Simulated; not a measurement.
PBE against PBE0 for F2H2OSi2, multiplicity 1. Each level is taken at its own relaxed geometries (where no basis is named, def2-TZVP; DFT functionals carry a dispersion term only where D3 is named).

The structure compared is the lowest at PBE0 among those that both levels reach and that pass the checks made (modes over 15 cm⁻¹, clear bonding, no singlet with degenerate open orbitals and, where defined, T1 under 0.022 for singlets or 0.03 for open shells and <S²> within 0.1 of the pure value). Its geometry at PBE0:

```xyz
7

F     -2.1391    -0.8779     0.5364
F     -1.8592     1.3946    -0.4822
O      0.0362    -0.4708    -1.0405
Si     1.1132    -0.0357     0.2263
Si    -1.0456     0.1464     0.0392
H      2.0832     1.0251    -0.1342
H      1.8114    -1.1817     0.8550
```
Charge 0, spin multiplicity 1.

```json
[
 {"quantity": "O/[Si](F)=[SiH]/F (C1) above F[Si]1(F)O[SiH2]1 (Cs) (kcal/mol)", "PBE": "29.4", "PBE0": "34.7", "PBE − PBE0": "-5.2"},
 {"quantity": "O[Si@H](F)[Si]F (C1) above F[Si]1(F)O[SiH2]1 (Cs) (kcal/mol)", "PBE": "29.7", "PBE0": "31.7", "PBE − PBE0": "-2.0"},
 {"quantity": "F[Si@H]1O[Si@@H]1F (C2) above F[Si]1(F)O[SiH2]1 (Cs) (kcal/mol)", "PBE": "-0.3", "PBE0": "0.3", "PBE − PBE0": "-0.6"},
 {"quantity": "O[Si][SiH](F)F (C1) above F[Si]1(F)O[SiH2]1 (Cs) (kcal/mol)", "PBE": "23.0", "PBE0": "25.3", "PBE − PBE0": "-2.3"},
 {"quantity": "O=[Si](F)[SiH2]F (Cs) above F[Si]1(F)O[SiH2]1 (Cs) (kcal/mol)", "PBE": "18.5", "PBE0": "22.6", "PBE − PBE0": "-4.1"},
 {"quantity": "mean F–Si bond (Å)", "PBE": "1.599", "PBE0": "1.579", "PBE − PBE0": "+0.020"},
 {"quantity": "shortest O–Si bond (Å)", "PBE": "1.669", "PBE0": "1.648", "PBE − PBE0": "+0.021"},
 {"quantity": "longest O–Si bond (Å)", "PBE": "1.744", "PBE0": "1.719", "PBE − PBE0": "+0.025"},
 {"quantity": "mean Si–H bond (Å)", "PBE": "1.493", "PBE0": "1.482", "PBE − PBE0": "+0.011"},
 {"quantity": "mean Si–Si bond (Å)", "PBE": "2.191", "PBE0": "2.175", "PBE − PBE0": "+0.017"},
 {"quantity": "highest mode (cm⁻¹)", "PBE": "2186", "PBE0": "2255", "PBE − PBE0": "-70"},
 {"quantity": "harmonic zero-point energy (kcal/mol)", "PBE": "16.85", "PBE0": "17.62", "PBE − PBE0": "-0.77"}
]
```

Rows whose sign PBE reverses: F[Si@H]1O[Si@@H]1F (C2) above F[Si]1(F)O[SiH2]1 (Cs).

Energy differences are electronic, without zero-point terms. The ab initio and DFT runs are restricted. Only some starts were tried; other isomers or loose complexes may lie lower. Modes are matched by rank, not by symmetry. 

PBE0 is itself an approximate functional, so these are differences between two approximations. Differences are taken before rounding.
Bonds are judged by distance (1.2 times the sum of covalent radii, 1.32 for bridging hydrogen, 1.5 where pieces are held stiffly; atoms across a flat four-ring of two O, N, S or halogen bridges, and doubly bridged s-block atoms, are not joined).
